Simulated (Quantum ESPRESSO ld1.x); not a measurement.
Problem. These are the eigenvalues of the occupied orbitals of an atom or ion with whole-number occupations (hartree). All-electron calculation, scalar-relativistic Kohn-Sham, LDA (Slater exchange, Perdew-Zunger correlation), spin-polarised, spherical densities, point nucleus. Program: ld1.x of Quantum ESPRESSO 7.5.

orbital  eigenvalue
1s up      -4537.69
1s down    -4537.28
2s up      -1059.40
2s down    -1059.04
2p up      -925.474
2p down    -925.040
3s up      -428.022
3s down    -426.820
3p up      -389.415

Which element is it, and in what charge state? The configuration may be excited. Open shells, if any, are filled with parallel spins first.

Solution. Z = 92, uranium, charge +78: U78+ in [Ne] 3s2 3p2. The list shows which subshells hold electrons but not how many an open one holds; the 1s level, -4537.7 hartree, gives Z - s = 95.3 by -(Z - s)^2/2, which with screening and relativity narrows Z to a few neighbours, and the depths of the outer levels then fix element, charge and occupations together.

Timing: the run behind this took 0.58 s of wall time on one thread (processor not recorded).
